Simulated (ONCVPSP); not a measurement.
## Reading a pseudo-wave (francium)

Columns: radius, all-electron u(r) and pseudo u(r) of the 6s shell (level -28.70 eV) of francium in the configuration [Xe] 4f14 5d10 6s2 6p6 7s1; LDA (Perdew-Zunger), scalar-relativistic, ONCV scheme, ONCVPSP 4.0.1.

| r (bohr) | all-electron | pseudo |
| --- | --- | --- |
| 0.148 | -0.1563 | 0.0450 |
| 0.295 | 0.3137 | 0.0999 |
| 0.443 | -0.1875 | 0.1729 |
| 0.590 | -0.4849 | 0.2656 |
| 0.738 | -0.3382 | 0.3762 |
| 0.885 | 0.0131 | 0.4951 |
| 1.033 | 0.3718 | 0.6124 |
| 1.180 | 0.6431 | 0.7144 |
| 1.328 | 0.8120 | 0.7917 |
| 1.475 | 0.8896 | 0.8365 |
| 1.623 | 0.8998 | 0.8473 |
| 1.770 | 0.8648 | 0.8264 |
| 1.918 | 0.8018 | 0.7794 |
| 2.065 | 0.7251 | 0.7145 |
| 2.213 | 0.6428 | 0.6391 |
| 2.360 | 0.5621 | 0.5613 |
| 2.508 | 0.4854 | 0.4853 |
| 2.655 | 0.4158 | 0.4158 |
| 2.802 | 0.3536 | 0.3535 |
| 2.950 | 0.2984 | 0.2984 |
| 3.098 | 0.2506 | 0.2506 |
| 3.245 | 0.2098 | 0.2098 |
| 3.393 | 0.1748 | 0.1748 |
| 3.540 | 0.1454 | 0.1454 |
| 3.688 | 0.1205 | 0.1205 |
| 3.835 | 0.0997 | 0.0997 |

Question: How many radial nodes do the two functions have?

Answer: The all-electron 6s function has n − l − 1 = 5 (the table is too coarse to show those close to the nucleus); the pseudo-wave has 0, since the states of the same l below it are removed with the core.

Question: At about which radius was the pseudo-wave matched?

Answer: 2.65 bohr, where the columns begin to agree (steps of 0.15 bohr).

Question: Where does each function peak?

Answer: Outermost all-electron maximum near 1.62 bohr, pseudo maximum near 1.62 bohr (to the table’s step).

Question: Is the pseudo-wave norm-conserving?

Answer: Yes: the ONCV scheme keeps the norm inside the radius equal to the all-electron one, which fixes the energy derivative of the logarithmic derivative at the level.

Time and hardware: the ONCVPSP run behind this took 6.5 s of wall time on one thread (processor not recorded).
